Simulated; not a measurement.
Species: Ra+. Configuration: [Rn] 7s1. Calculated with a radial shooting solver on a logarithmic mesh with Libxc functionals: scalar-relativistic Kohn-Sham, LB94 model potential, spin-polarised, spherical densities, finite nucleus; open shells are filled with parallel spins first (spin-orbit coupling, left out, can overturn this in heavy ions); Fermi nuclear charge, rms radius 5.7211 fm.

Unscreened Slater integrals over Kohn-Sham orbitals (hartree). They are taken over the spin-up orbitals.

| integral | value |
|---|---|
| F0(7s,7s) | 0.22244 |
| F0(7s,6p) | 0.26973 |
| G1(7s,6p) | 0.030365 |
| F0(7s,6s) | 0.27729 |
| G0(7s,6s) | 0.012979 |
| F0(7s,5d) | 0.28964 |
| G2(7s,5d) | 0.011868 |
| F0(6p,6p) | 0.44016 |
| F2(6p,6p) | 0.23986 |
| F0(6p,6s) | 0.48242 |
| G1(6p,6s) | 0.29900 |
| F0(6p,5d) | 0.53867 |
| F2(6p,5d) | 0.17784 |
| G1(6p,5d) | 0.056323 |
| G3(6p,5d) | 0.052305 |
| F0(6s,6s) | 0.54614 |
| F0(6s,5d) | 0.64337 |
| G2(6s,5d) | 0.11849 |
| F0(5d,5d) | 0.90856 |
| F2(5d,5d) | 0.48170 |
| F4(5d,5d) | 0.32671 |

Cost: the run behind this needed 9 s on one thread (processor not recorded).
